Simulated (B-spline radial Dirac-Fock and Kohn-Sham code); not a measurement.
**X-ray lines that fill the 2p3/2 vacancy in Es⁵⁺**

System: the Es⁵⁺ ion, [Rn] 5f8.

Input of the calculation (task.json; shells as n, l, electrons):

```json
{"items": [{
  "Z": 99,
  "q": 5,
  "cfg": [[1, 0, 2], [2, 0, 2], [2, 1, 6], [3, 0, 2], [3, 1, 6], [3, 2, 10], [4, 0, 2], [4, 1, 6], [4, 2, 10], [4, 3, 14], [5, 0, 2], [5, 1, 6], [5, 2, 10], [5, 3, 8], [6, 0, 2], [6, 1, 6]],
  "A": 252,
  "rrms": 5.8505,
  "do": ["binding", "quiet", "decay"],
  "holes": ["K", "L1", "L2", "L3", "M1", "M2", "M3", "M4", "M5", "N1", "N2", "N3", "N4", "N5", "N6", "N7"]
}]}
```

Command: `python xray_run.py task.json out`

The computed values come from a B-spline atomic structure program: a relativistic independent-particle model: LDA orbitals of the hole state, radiative multipoles to third order, Auger rates from the Coulomb interaction with a continuum orbital, Dirac-Fock energies.

```
 line  multipole  energy (eV)  rate (s⁻¹)  share (%)
   Lℓ         E1      13393.1    3.84e+14       5.01
L3-M2         E2      13815.2    5.12e+12     0.0668
L3-M3         E2      15112.4    4.72e+12     0.0616
  Lα2         E1      15762.9    5.76e+14       7.53
  Lα1         E1      16011.2    5.06e+15       66.0
  Lβ6         E1      18493.4    9.97e+13       1.30
 Lβ15         E1      19349.1    1.19e+14       1.55
  Lβ2         E1      19412.2    1.10e+15       14.4
L3-N6         E2      19818.1    2.03e+12     0.0265
L3-N7         E2      19834.9    1.11e+13      0.145
  Lβ7         E1      19944.2    2.73e+13      0.357
L3-O4         E1      20238.6    2.55e+13      0.333
  Lβ5         E1      20252.2    2.37e+14       3.09
L3-P1         E1      20330.6    6.11e+12     0.0797
```

The listed lines hold 99.9 % of the radiative rate. The radiative width is 5.04 eV in the length form and 5.12 eV in the velocity form; the two differ because the transition energies are not eigenvalue differences of the potential that gave the orbitals.
